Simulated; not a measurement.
Program: an electronic-structure code.

The input (input.yaml):

```yaml
crystal:
  periodic: [false, false, false]
  atoms:
    - { symbol: Cl, position_ang: [-3.167116, 0.611945, 1.251858] }
    - { symbol: Si, position_ang: [-1.357143, 1.137048, 0.421484] }
    - { symbol: O, position_ang: [-0.221433, 0.074153, 0.950873] }
    - { symbol: B, position_ang: [0.686146, -0.873611, 0.6689] }
    - { symbol: Sb, position_ang: [1.229591, -1.529532, -1.458194] }
    - { symbol: H, position_ang: [-1.485032, 1.061461, -1.040161] }
    - { symbol: H, position_ang: [-0.994648, 2.478696, 0.88551] }
    - { symbol: H, position_ang: [1.208379, -1.45208, 1.583864] }
    - { symbol: H, position_ang: [1.289292, 0.032528, -2.13043] }
    - { symbol: H, position_ang: [2.895065, -1.591708, -1.130704] }
basis:
  gaussian: { orbitals: def2-SVP }
hamiltonian:
  xc: hf
neb:
  order_check: false
  images: 0
  f_tol: 0.03
  max_iterations: 8
  final_atoms:
    - { symbol: Cl, position_ang: [-3.272899, 0.4373718, 1.37866656] }
    - { symbol: Si, position_ang: [-1.52329821, 1.18180534, 0.56446129] }
    - { symbol: O, position_ang: [-0.26357723, 0.18322037, 0.91807058] }
    - { symbol: B, position_ang: [1.78899061, -1.69478714, 0.60714234] }
    - { symbol: Sb, position_ang: [1.40899628, -1.61243723, -1.70269117] }
    - { symbol: H, position_ang: [-1.64723021, 1.20725412, -0.8949592] }
    - { symbol: H, position_ang: [-1.31665166, 2.52053441, 1.13765811] }
    - { symbol: H, position_ang: [-0.00264166, 0.02544409, 1.81442185] }
    - { symbol: H, position_ang: [1.97755203, -0.00954622, -1.77259452] }
    - { symbol: H, position_ang: [2.93386005, -2.28995954, -2.04717584] }
  initial_path:
    images:
      - { positions_ang: [[-3.167116, 0.611945, 1.251858], [-1.357143, 1.137048, 0.421484], [-0.221433, 0.074153, 0.950873], [0.686146, -0.873611, 0.6689], [1.229591, -1.529532, -1.458194], [-1.485032, 1.061461, -1.040161], [-0.994648, 2.478696, 0.88551], [1.208379, -1.45208, 1.583864], [1.289292, 0.032528, -2.13043], [2.895065, -1.591708, -1.130704]] }
      - { positions_ang: [[-3.17594756, 0.63883725, 1.30853286], [-1.36341218, 1.06583966, 0.4532892], [-0.28507229, -0.07140128, 0.96831303], [0.74258271, -0.74085781, 0.58388099], [1.21726902, -1.48977397, -1.50506406], [-1.50538134, 1.01300286, -1.00883355], [-0.91726332, 2.38577634, 0.90432234], [1.07450818, -1.22275981, 1.57820738], [1.4381998, 0.05711222, -2.16307891], [2.85761797, -1.68687546, -1.11656926]] }
      - { positions_ang: [[-3.18477912, 0.66572951, 1.36520772], [-1.36968136, 0.99463132, 0.48509439], [-0.34871159, -0.21695557, 0.98575305], [0.79901942, -0.60810462, 0.49886198], [1.20494703, -1.45001593, -1.55193412], [-1.52573068, 0.96454473, -0.9775061], [-0.83987863, 2.29285668, 0.92313468], [0.94063737, -0.99343962, 1.57255075], [1.5871076, 0.08169644, -2.19572783], [2.82017095, -1.78204292, -1.10243452]] }
      - { positions_ang: [[-3.19361068, 0.69262176, 1.42188257], [-1.37595054, 0.92342298, 0.51689959], [-0.41235088, -0.36250985, 1.00319308], [0.85545613, -0.47535143, 0.41384296], [1.19262505, -1.4102579, -1.59880418], [-1.54608001, 0.91608659, -0.94617865], [-0.76249395, 2.19993701, 0.94194702], [0.80676655, -0.76411944, 1.56689413], [1.73601541, 0.10628066, -2.22837674], [2.78272392, -1.87721038, -1.08829978]] }
      - { positions_ang: [[-3.20244224, 0.71951401, 1.47855743], [-1.38221972, 0.85221464, 0.54870478], [-0.47599017, -0.50806414, 1.0206331], [0.91189284, -0.34259824, 0.32882395], [1.18030307, -1.37049987, -1.64567424], [-1.56642935, 0.86762846, -0.9148512], [-0.68510927, 2.10701735, 0.96075936], [0.67289574, -0.53479925, 1.56123751], [1.88492321, 0.13086488, -2.26102566], [2.74527689, -1.97237784, -1.07416504]] }
      - { positions_ang: [[-3.22005643, 0.64897846, 1.45358471], [-1.41748934, 0.93461231, 0.55264391], [-0.42288694, -0.33524301, 0.99499247], [1.13116729, -0.68064547, 0.39840355], [1.23747637, -1.43098421, -1.65992847], [-1.58662957, 0.95253487, -0.9098782], [-0.84299486, 2.21039662, 1.00498404], [0.50401139, -0.39473841, 1.62453359], [1.90808042, 0.0957621, -2.13891787], [2.79242268, -2.05177326, -1.31741774]] }
      - { positions_ang: [[-3.23767062, 0.5784429, 1.428612], [-1.45275896, 1.01700999, 0.55658304], [-0.3697837, -0.16242189, 0.96935184], [1.35044173, -1.01869269, 0.46798314], [1.29464967, -1.49146855, -1.6741827], [-1.60682978, 1.03744129, -0.9049052], [-1.00088046, 2.31377588, 1.04920873], [0.33512704, -0.25467758, 1.68782968], [1.93123762, 0.06065933, -2.01681009], [2.83956847, -2.13116869, -1.56067044]] }
      - { positions_ang: [[-3.25528481, 0.50790735, 1.40363928], [-1.48802859, 1.09940766, 0.56052216], [-0.31668046, 0.01039924, 0.94371121], [1.56971617, -1.35673991, 0.53756274], [1.35182297, -1.55195289, -1.68843693], [-1.62702999, 1.1223477, -0.8999322], [-1.15876606, 2.41715515, 1.09343342], [0.16624269, -0.11461674, 1.75112577], [1.95439483, 0.02555656, -1.89470231], [2.88671426, -2.21056411, -1.80392314]] }
      - { positions_ang: [[-3.272899, 0.4373718, 1.37866656], [-1.52329821, 1.18180534, 0.56446129], [-0.26357723, 0.18322037, 0.91807058], [1.78899061, -1.69478714, 0.60714234], [1.40899628, -1.61243723, -1.70269117], [-1.64723021, 1.20725412, -0.8949592], [-1.31665166, 2.52053441, 1.13765811], [-0.00264166, 0.02544409, 1.81442185], [1.97755203, -0.00954622, -1.77259452], [2.93386005, -2.28995954, -2.04717584]] }
```

Run as:

```bash
$ dft run input.yaml --threads 2 --pin off --max-ram 3072MiB --backend cpu --events-out ev --progress --plain --runs-dir out
```

Q: Does this input run?

A: The program refused the input.

```
Error: 2 input errors — fix all and re-run
  1. invalid value for `neb.images`: must be ≥ 1; got 0
  2. invalid value for `neb.initial_path`: its number of entries is 9 where neb.images is 0 — a listed band holds both endpoints and every movable image in path order, neb.images + 2 = 2 entries, and is never re-spaced: set neb.images to 7, or list 2 entries
```

Timing: the run behind this (10 atoms in its input) lasted 0.02 s of wall time on 2 threads of Intel Xeon 6975P-C (Granite Rapids). The host was shared with other jobs. The program was a development build.
